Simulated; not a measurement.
Values are calculated unless marked as measured or tabulated.
Ionisation ladder of erbium, from Er XXIII to Er XLIV. Each ion is in the ground configuration listed by NIST, and IE = E(next ion) - E(this ion). Level of theory: scalar-relativistic Kohn-Sham, r2SCAN, spin-polarised, spherical densities, finite nucleus; open shells are filled with parallel spins first (spin-orbit coupling, left out, can overturn this in heavy ions); meta-GGA in the generalised Kohn-Sham scheme; Fermi nuclear charge, rms radius 5.2516 fm (a radial shooting solver on a logarithmic mesh with Libxc functionals).

Er XXIII: configuration [Kr] 4d10; E (hartree) -12897.9962; IE, Delta-SCF (eV) 775.65; <r> HOMO (bohr) 0.521; IE, NIST (eV) 770; kind theory; error (eV) +5.7
Er XXIV: configuration [Kr] 4d9; E (hartree) -12869.4915; IE, Delta-SCF (eV) 817.00; <r> HOMO (bohr) 0.516; IE, NIST (eV) 810; kind theory; error (eV) +7.0
Er XXV: configuration [Kr] 4d8; E (hartree) -12839.4674; IE, Delta-SCF (eV) 858.72; <r> HOMO (bohr) 0.511; IE, NIST (eV) 853; kind theory; error (eV) +5.7
Er XXVI: configuration [Kr] 4d7; E (hartree) -12807.9098; IE, Delta-SCF (eV) 900.77; <r> HOMO (bohr) 0.506; IE, NIST (eV) 899; kind theory; error (eV) +1.8
Er XXVII: configuration [Kr] 4d6; E (hartree) -12774.8071; IE, Delta-SCF (eV) 943.08; <r> HOMO (bohr) 0.501; IE, NIST (eV) 943; kind theory; error (eV) +0.1
Er XXVIII: configuration [Kr] 4d5; E (hartree) -12740.1494; IE, Delta-SCF (eV) 1001.9; <r> HOMO (bohr) 0.495; IE, NIST (eV) 989; kind theory; error (eV) +12.9
Er XXIX: configuration [Kr] 4d4; E (hartree) -12703.3299; IE, Delta-SCF (eV) 1046.5; <r> HOMO (bohr) 0.491; IE, NIST (eV) 1046; kind theory; error (eV) +0.5
Er XXX: configuration [Kr] 4d3; E (hartree) -12664.8703; IE, Delta-SCF (eV) 1091.5; <r> HOMO (bohr) 0.487; IE, NIST (eV) 1092; kind theory; error (eV) -0.5
Er XXXI: configuration [Kr] 4d2; E (hartree) -12624.7575; IE, Delta-SCF (eV) 1136.8; <r> HOMO (bohr) 0.482; IE, NIST (eV) 1142; kind theory; error (eV) -5.2
Er XXXII: configuration [Kr] 4d1; E (hartree) -12582.9806; IE, Delta-SCF (eV) 1182.3; <r> HOMO (bohr) 0.478; IE, NIST (eV) 1188; kind theory; error (eV) -5.7
Er XXXIII: configuration [Kr]; E (hartree) -12539.5305; IE, Delta-SCF (eV) 1391.4; <r> HOMO (bohr) 0.472; IE, NIST (eV) 1370; kind theory; error (eV) +21.4
Er XXXIV: configuration [Ar] 3d10 4s2 4p5; E (hartree) -12488.3989; IE, Delta-SCF (eV) 1436.8; <r> HOMO (bohr) 0.469; IE, NIST (eV) 1416; kind theory; error (eV) +20.8
Er XXXV: configuration [Ar] 3d10 4s2 4p4; E (hartree) -12435.5989; IE, Delta-SCF (eV) 1480.9; <r> HOMO (bohr) 0.466; IE, NIST (eV) 1468; kind theory; error (eV) +12.9
Er XXXVI: configuration [Ar] 3d10 4s2 4p3; E (hartree) -12381.1752; IE, Delta-SCF (eV) 1544.2; <r> HOMO (bohr) 0.463; IE, NIST (eV) 1516; kind theory; error (eV) +28.2
Er XXXVII: configuration [Ar] 3d10 4s2 4p2; E (hartree) -12324.4285; IE, Delta-SCF (eV) 1590.9; <r> HOMO (bohr) 0.460; IE, NIST (eV) 1625; kind theory; error (eV) -34.1
Er XXXVIII: configuration [Ar] 3d10 4s2 4p1; E (hartree) -12265.9632; IE, Delta-SCF (eV) 1636.4; <r> HOMO (bohr) 0.457; IE, NIST (eV) 1678; kind theory; error (eV) -41.6
Er XXXIX: configuration [Ar] 3d10 4s2; E (hartree) -12205.8262; IE, Delta-SCF (eV) 1808.8; <r> HOMO (bohr) 0.445; IE, NIST (eV) 1803; kind theory; error (eV) +5.8
Er XL: configuration [Ar] 3d10 4s1; E (hartree) -12139.3551; IE, Delta-SCF (eV) 1862.9; <r> HOMO (bohr) 0.442; IE, NIST (eV) 1858.5; kind semi-emp.; error (eV) +4.4
Er XLI: configuration [Ar] 3d10; E (hartree) -12070.8963; IE, Delta-SCF (eV) 3179.7; <r> HOMO (bohr) 0.197; IE, NIST (eV) 3157; kind theory; error (eV) +22.7
Er XLII: configuration [Ar] 3d9; E (hartree) -11954.0450; IE, Delta-SCF (eV) 3290.4; <r> HOMO (bohr) 0.196; IE, NIST (eV) 3265; kind theory; error (eV) +25.4
Er XLIII: configuration [Ar] 3d8; E (hartree) -11833.1257; IE, Delta-SCF (eV) 3401.9; <r> HOMO (bohr) 0.194; IE, NIST (eV) 3381; kind theory; error (eV) +20.9
Er XLIV: configuration [Ar] 3d7; E (hartree) -11708.1070; IE, Delta-SCF (eV) 3514.2; <r> HOMO (bohr) 0.193; IE, NIST (eV) 3505; kind theory; error (eV) +9.2

Reference values: NIST Atomic Spectra Database (exp. = measured, semi-emp. = semi-empirical, theory = theoretical value adopted there). The ionisation energy per charge of the ion left behind rises most, in proportion, at Er XLI ([Ar] 3d10), from 46.572 to 77.553 eV. Open shells are spherical and high-spin; term and fine-structure splittings are not resolved. Spin-orbit splitting is averaged out at the scalar-relativistic level.

Timing: 23 timed runs behind this took 0.11 to 0.17 s of wall time each (median 0.14 s), on one thread (processor not recorded).
